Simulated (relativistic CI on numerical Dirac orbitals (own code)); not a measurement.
# Energy levels of Mt LXIX

Calculated at this level of theory: Dirac-Coulomb-Breit CI, KLI orbitals optimised for each configuration, QED by a radiative potential, unscaled Slater integrals (own radial code, finite nucleus).

CI space (outside the closed core [Ar] 3d10): 4s²4p⁶4d⁵, 4s²4p⁶4d⁴4f, 4s²4p⁵4d⁶, 4s4p⁶4d⁵4f, 4p⁶4d⁷, 4p⁵4d⁸, 4s²4p⁶4d³5s², 4s²4p⁶4d²4f5s², 4s4p⁶4d³4f5s². Double excitations out of closed p, d and f shells are left out; levels of such configurations are missing from the list, as are those of other unlisted configurations, and high levels can miss mixing partners.

The lowest level is 4s²4p⁶4d⁵ ²D5/2, with 29 % of that term; Hund's rules for 4s²4p⁶4d⁵ give ⁶S with J = 5/2, of which the calculation keeps J, while another term leads.

```tsv
No.	Configuration	Term	J	E (eV)	%	Landé g
1	4s²4p⁶4d⁵	²D	5/2	0.000	29	1.214
2	4s²4p⁶4d⁵	⁶S	5/2	126.792	28	1.309
3	4s²4p⁶4d⁵	⁴G	7/2	134.708	28	1.167
4	4s²4p⁶4d⁵	²H	11/2	135.984	48	1.085
5	4s²4p⁶4d⁵	⁴D	3/2	136.167	37	1.099
6	4s²4p⁶4d⁵	²G	9/2	140.029	38	1.123
7	4s²4p⁶4d⁵	²D	5/2	143.087	43	1.116
8	4s²4p⁶4d⁵	²F	7/2	145.765	40	1.050
9	4s²4p⁶4d⁵	²S	1/2	146.950	38	1.679
10	4s²4p⁶4d⁵	²D	3/2	159.701	68	0.812
11	4s²4p⁶4d⁵	⁶S	5/2	260.441	41	1.344
12	4s²4p⁶4d⁵	⁴D	7/2	267.226	52	1.205
13	4s²4p⁶4d⁵	⁴G	11/2	267.736	52	1.092
14	4s²4p⁶4d⁵	⁴G	9/2	269.047	66	1.139
15	4s²4p⁶4d⁵	²I	13/2	271.727	100	1.065
16	4s²4p⁶4d⁵	⁴D	1/2	272.492	80	0.396
17	4s²4p⁶4d⁵	⁴P	3/2	273.639	54	1.152
18	4s²4p⁶4d⁵	²F	5/2	274.234	42	1.019
19	4s²4p⁶4d⁵	²H	9/2	278.222	53	1.097
20	4s²4p⁶4d⁵	²G	7/2	280.000	61	0.980
21	4s²4p⁶4d⁵	⁴F	5/2	281.092	66	1.050
22	4s²4p⁶4d⁵	²D	3/2	281.227	81	0.865
23	4s²4p⁶4d⁵	⁴P	1/2	285.882	52	1.729
24	4s²4p⁶4d⁵	²G	7/2	286.203	50	1.023
25	4s²4p⁶4d⁵	²G	9/2	292.375	82	1.101
26	4s²4p⁶4d⁵	²P	3/2	302.629	74	1.174
27	4s²4p⁶4d⁵	²D	5/2	306.205	83	1.172
28	4d⁴(3P)4f	⁴G°	5/2	348.681	29	0.835
29	4d⁴(1S)4f	²F°	7/2	400.991	18	1.148
30	4s²4p⁶4d⁵	⁴P	5/2	402.584	32	1.268
```

Energies count from the lowest computed level; ° marks odd parity. Percentages are summed over parent terms; the parents shown are those of the largest component, closed shells are left out there.

The mean weight of the leading LS term, summed over parents, in these 30 levels is 52 %, and that of the leading jj configuration (from the same eigenvectors) 99 %, so jj coupling describes them better and the LS labels are nominal.

At this charge energies of transitions that change n are usually good to better than 1 %, and those within a shell (Δn = 0) to a few per cent.

LS names give the leading component of a level, which can be under half, so a name can repeat, a term be missing and a line seem to break the LS rules.

Run time: the run behind this took 2.2 s of wall time on one thread of Intel Xeon Platinum 8488C (Sapphire Rapids). The host was shared, so the time is rough.
